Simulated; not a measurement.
Results of a calculation; reference values are marked as such.
All-electron atom: Lr8+ in [Rn] 5f9. Level of theory: scalar-relativistic Kohn-Sham, PBE, spin-unpolarised, spherical densities, point nucleus (a radial shooting solver on a logarithmic mesh with Libxc functionals).

Unscreened Slater integrals over Kohn-Sham orbitals (hartree).

\begin{tabular}{lr}
integral & value \\ \hline
F0(5f,5f) & 1.0440 \\
F2(5f,5f) & 0.53408 \\
F4(5f,5f) & 0.35555 \\
F6(5f,5f) & 0.26381 \\
F0(5f,6p) & 0.79065 \\
F2(5f,6p) & 0.33846 \\
G2(5f,6p) & 0.17835 \\
G4(5f,6p) & 0.14097 \\
F0(5f,6s) & 0.89782 \\
G3(5f,6s) & 0.25085 \\
F0(5f,5d) & 1.1507 \\
F2(5f,5d) & 0.57895 \\
F4(5f,5d) & 0.38456 \\
G1(5f,5d) & 0.71217 \\
G3(5f,5d) & 0.44639 \\
G5(5f,5d) & 0.32122 \\
F0(6p,6p) & 0.68764 \\
F2(6p,6p) & 0.38053 \\
F0(6p,6s) & 0.74152 \\
G1(6p,6s) & 0.45845 \\
F0(6p,5d) & 0.82706 \\
F2(6p,5d) & 0.29206 \\
G1(6p,5d) & 0.082298 \\
G3(6p,5d) & 0.081254 \\
F0(6s,6s) & 0.81950 \\
F0(6s,5d) & 0.95411 \\
G2(6s,5d) & 0.16927 \\
F0(5d,5d) & 1.3011 \\
F2(5d,5d) & 0.68863 \\
F4(5d,5d) & 0.47165 \\
\end{tabular}

Derived for the open shells (J is the average intra-shell exchange parameter used in DFT+U). 5f: F4/F2 = 0.666, F6/F2 = 0.494, J = (286 F2 + 195 F4 + 250 F6)/6435 = 0.04476 hartree.

Run time: the run behind this took 0.18 s (wall time) on one thread (processor not recorded).
